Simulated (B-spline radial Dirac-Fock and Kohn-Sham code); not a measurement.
## Compton profile of Ra⁴³⁺

System: Ra⁴³⁺, [Kr] 4d9.

Input of the calculation (task.json; shells as n, l, electrons):

```json
{"items": [{
  "Z": 88,
  "q": 43,
  "cfg": [[1, 0, 2], [2, 0, 2], [2, 1, 6], [3, 0, 2], [3, 1, 6], [3, 2, 10], [4, 0, 2], [4, 1, 6], [4, 2, 9]],
  "A": 226,
  "rrms": 5.7211,
  "do": ["scatter"],
  "s": [0.0, 0.05, 0.1, 0.15, 0.2, 0.25, 0.3, 0.35, 0.4, 0.45, 0.5, 0.6, 0.7, 0.8, 0.9, 1.0, 1.1, 1.2, 1.4, 1.6, 1.8, 2.0, 2.5, 3.0, 3.5, 4.0, 5.0, 6.0],
  "pz": [0, 0.1, 0.2, 0.3, 0.4, 0.5, 0.6, 0.8, 1.0, 1.2, 1.4, 1.6, 1.8, 2.0, 2.5, 3.0, 4.0, 5.0, 7.0, 10.0, 15.0, 20.0, 30.0, 40.0, 60.0, 100.0],
  "hv_scatter": [1000, 8047.8, 20000, 30000, 100000, 200000, 500000, 1000000]
}]}
```

Run with: `python xray_run.py task.json out`

Model: the impulse approximation on configuration-average Dirac-Fock orbitals. Program: an atomic code on a B-spline grid. pz is in atomic units of momentum; subshell profiles are per electron, for a selection of subshells; open shells are spread over both j values by their weights.

```tsv
pz	J total	J 3p3/2	J 4p1/2	J 4p3/2	J 4d5/2
0	1.937	0.0395	0.0703	0.0750	0.0559
0.5	1.933	0.0395	0.0703	0.0750	0.0559
0.6	1.931	0.0395	0.0702	0.0749	0.0559
0.8	1.926	0.0395	0.0702	0.0749	0.0559
1	1.919	0.0394	0.0702	0.0748	0.0559
1.2	1.911	0.0394	0.0701	0.0747	0.0559
1.4	1.902	0.0394	0.0699	0.0745	0.0559
1.6	1.891	0.0394	0.0697	0.0742	0.0559
1.8	1.878	0.0394	0.0694	0.0738	0.0559
2	1.864	0.0394	0.0690	0.0732	0.0558
2.5	1.822	0.0393	0.0675	0.0711	0.0557
3	1.769	0.0391	0.0650	0.0678	0.0554
4	1.637	0.0385	0.0571	0.0576	0.0536
5	1.476	0.0373	0.0460	0.0442	0.0496
7	1.127	0.0330	0.0231	0.0197	0.0352
10	0.7335	0.0231	0.00728	0.00728	0.0129
15	0.4299	0.00822	0.00560	0.00559	0.00313
20	0.2701	0.00259	0.00251	0.00181	0.00287
30	0.1133	0.00172	0.000383	0.000486	0.000994
40	0.05427	0.00119	0.000344	0.000388	0.000236
60	0.01765	0.000294	0.000140	0.000101	1.63e-05
100	0.004030	1.97e-05	1.64e-05	6.61e-06	< 1e-6
```

J(0) = 1.937. The 4d5/2 subshell gives the largest part, 16 %.

Mean momentum ⟨p⟩ by subshell (a.u.): 1s1/2 102, 2s1/2 36.5, 2p1/2 47.5, 2p3/2 39.2, 3s1/2 18.4, 3p1/2 21.9, 3p3/2 19.5, 3d3/2 23.3, 3d5/2 22.5, 4s1/2 10.8, 4p1/2 12.1, 4p3/2 11.2, 4d3/2 12.7, 4d5/2 12.4.
